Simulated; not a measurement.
Species: Am V. Configuration: [Rn] 5f5. Method: Dirac Kohn-Sham, LDA (Slater exchange, Perdew-Wang correlation), spin-unpolarised, spherical densities, finite nucleus; open shells are shared between the two j in proportion to 2j + 1; Fermi nuclear charge, rms radius 5.9048 fm; computed with a radial shooting solver on a logarithmic mesh with Libxc functionals.

Spin-orbit splittings of the eigenvalues, e(l+1/2) - e(l-1/2), with zeta = 2 splitting/(2l+1) and mean radii in bohr:

shell  occ.  splitting (eV)  zeta (eV)  <r> j=l-1/2  <r> j=l+1/2
2p        6            4489       2993      0.04334      0.05399
3p        6            1043      695.3       0.1315       0.1506
3d       10           207.9      83.18       0.1295       0.1351
4p        6           276.6      184.4       0.3016       0.3390
4d       10           50.36      20.15       0.3343       0.3453
4f       14           13.49      3.855       0.3313       0.3367
5p        6           68.69      45.79       0.6481       0.7276
5d       10           10.30      4.122       0.8048       0.8322
5f        5           1.388     0.3964        1.175        1.200
6p        6           12.33      8.220        1.486        1.690
6d        0               ?          ?        2.186        2.257

Estimate the 6d splitting.

Answer. 1.226 eV (zeta = 0.4904 eV).

The calculation behind this took 0.19 s of wall time on one thread (processor not recorded).
